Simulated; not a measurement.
Results of a calculation; reference values are marked as such.
Initial-state core-level shifts of neutral americium when its valence configuration changes from [Rn] 5f7 7s2. Level of theory: scalar-relativistic Kohn-Sham, PBEsol, spin-unpolarised, spherical densities, finite nucleus; Fermi nuclear charge, rms radius 5.9048 fm (a radial shooting solver on a logarithmic mesh with Libxc functionals). Shifts are changes of the shell-averaged eigenvalues in eV (positive: less bound); the change of the density at the nucleus, which sets a Mossbauer isomer shift, is in e/bohr^3, on a base of 8.74e+06.

| valence | 1s | 2s | 4d | 5d | density at nucleus |
|---|---|---|---|---|---|
| 5f7 6d2 | +0.477 | +0.540 | +0.520 | +0.585 | -331.3 |
| 5f5 6d2 7s2 | -9.137 | -9.597 | -10.092 | -9.247 | +295.6 |
| 5f7 6d1 7s1 | +0.351 | +0.384 | +0.372 | +0.407 | -171.9 |
| 5f7 7s1.5 7p0.5 | -0.816 | -0.808 | -0.802 | -0.811 | -74.2 |
| 5f7 6d1 7p1 | -1.033 | -0.979 | -0.985 | -0.964 | -336.4 |
| 5f7 7s1 7p1 | -1.583 | -1.565 | -1.555 | -1.573 | -155.7 |
| 5f6.5 7s2 7p0.5 | -3.348 | -3.460 | -3.554 | -3.430 | +92.5 |
| 5f5.5 7s2 7p1.5 | -10.769 | -11.166 | -11.478 | -10.940 | +310.3 |

Run times: 9 timed runs behind this needed 0.23 to 0.26 s of wall time each (median 0.25 s), on one thread (processor not recorded).
